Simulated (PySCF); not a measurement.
Ga(vinyl)(OH)(NH2) (C2H6GaNO), SMILES C=[CH][Ga]([NH2])[OH]. Heavy atoms are numbered as in [Ga:1]([CH:2]=[CH2:3])([OH:7])[NH2:9]. Hydrogens are named by the atom that carries them.

Geometry optimised at PBE0-D3(BJ)/def2-SVP. The structure was generated by enumeration; whether it is a known compound was not checked. Other conformers were not sampled.

All values below come from PySCF with r2SCAN/def2-TZVP.

ESP charges are fitted to the potential on shells at 1.4 to 2.0 van der Waals radii. Atomic charges (e), one atom of each kind:

```tsv
atom	Mulliken	ESP fit	meta-Löwdin	IAO	Löwdin
Ga1	0.57	1.01	0.78	0.96	0.16
C2 (CH)	___	-0.35	-0.32	-0.43	-0.31
C3 (CH2)	___	-0.40	-0.21	-0.27	-0.20
H on C2	0.13	0.18	0.13	0.16	0.15
H on C3	___	0.19	0.12	0.15	0.12
O7 (OH)	-0.56	-0.83	-0.72	-0.77	-0.20
H on O7	0.30	0.43	0.33	0.35	0.16
N9 (NH2)	-0.63	-1.30	-0.69	-0.83	-0.30
H on N9	___	0.44	0.23	0.27	0.15
```

### Question
Some entries are withheld; supply them. (An estimate is asked for; the answer gives what the named calculation found.)

### Answer

- C2 (CH), Mulliken: -0.27
- C3 (CH2), Mulliken: -0.21
- H on C3, Mulliken: 0.11
- H on N9, Mulliken: 0.23
